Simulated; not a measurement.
Ru XVI, 29 electrons, occupied as [Ar] 3d10 4s1 (the NIST ground configuration).

Method: Dirac Kohn-Sham, relativistic LDA (MacDonald-Vosko exchange, VWN5 correlation), spin-unpolarised, spherical densities, finite nucleus; Fermi nuclear charge, rms radius 4.4809 fm; computed with a radial shooting solver on a logarithmic mesh with Libxc functionals.

Energy parts (Ry):
total: -8880.43472
kinetic: 9222.30443
electron-nucleus: -20703.15874
Hartree: 2824.67435
exchange-correlation: -224.25476

Orbitals (lengths in bohr, moments of r in powers of bohr):
| orbital | occ. | eigenvalue (Ry) | <r^4> |
|---|---|---|---|
| 1s1/2 | 2 | -1629.173 | 5.985e-06 |
| 2s1/2 | 2 | -256.5671 | 0.001081 |
| 2p1/2 | 2 | -239.4956 | 0.0007089 |
| 2p3/2 | 4 | -229.9292 | 0.0008018 |
| 3s1/2 | 2 | -65.37627 | 0.05099 |
| 3p1/2 | 2 | -58.69062 | 0.05069 |
| 3p3/2 | 4 | -57.02233 | 0.05578 |
| 3d3/2 | 4 | -45.12936 | 0.05067 |
| 3d5/2 | 6 | -44.79678 | 0.05218 |
| 4s1/2 | 1 | -26.87590 | 1.059 |

The highest occupied level is 4s1/2 at -365.67 eV. The electron density at the nucleus is 1.088e+05 e/bohr^3. Summed over all electrons, <r^2> = 4.181 bohr^2, which gives a Langevin (diamagnetic) susceptibility term of -3.31 x 10^-6 cm^3/mol.

Time and hardware: the calculation behind this needed 0.08 s of wall time on one thread (processor not recorded).
